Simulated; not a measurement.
Results of a calculation; reference values are marked as such.
Species: Og. Configuration: [Rn] 5f14 6d10 7s2 7p6 (a chosen configuration; the ground configuration is not known).

Code: a radial shooting solver on a logarithmic mesh with Libxc functionals. Model: scalar-relativistic Kohn-Sham, PBE, spin-polarised, spherical densities, finite nucleus; Fermi nuclear charge, rms radius 6.14 fm (estimated from 0.836 A^(1/3) + 0.57 fm); hard spherical wall at 3 bohr.

Energy parts (eV):
total: -1473579.38
kinetic: 2057020.77
electron-nucleus: -4025192.35
Hartree: 515216.69
exchange-correlation: -20624.48

Orbitals (lengths in bohr, moments of r in powers of bohr; <r^-3> diverges for s and p1/2):
orbital  occ.  eigenvalue (eV)       <r>  <r^-3>
1s          2        -222665.5  0.008801       -
2s          2        -46600.43   0.03707       -
2p          6        -33511.54   0.03876  150900
3s          2        -12647.08   0.09761       -
3p          6        -9182.270    0.1092   40690
3d         10        -7314.820    0.1015    3268
4s          2        -3707.469    0.2081       -
4p          6        -2589.484    0.2385   12100
4d         10        -1881.064    0.2469   922.6
4f         14        -1253.838    0.2330   216.3
5s          2        -1007.755    0.4069       -
5p          6        -630.5712    0.4782    3599
5d         10        -367.0524    0.5356   247.2
6s          2        -198.0619    0.8048       -
5f         14        -130.4551    0.6128   45.43
6p          6         -89.3579     1.009   818.9
6d         10         -15.1918     1.308   39.31
7s          2          -7.7426     1.666       -
7p          6          21.2299     1.863   236.9
6f          0          38.1369     1.742   4.226
7d          0          54.9172     1.880   27.44

The highest occupied level is 7p at 21.230 eV. The electron density at the nucleus is 7.185e+07 e/bohr^3 (large components only). The density falls to 0.001 e/bohr^3 at r = 2.91 bohr.

Cost: the calculation behind this took 0.44 s on one thread (processor not recorded).
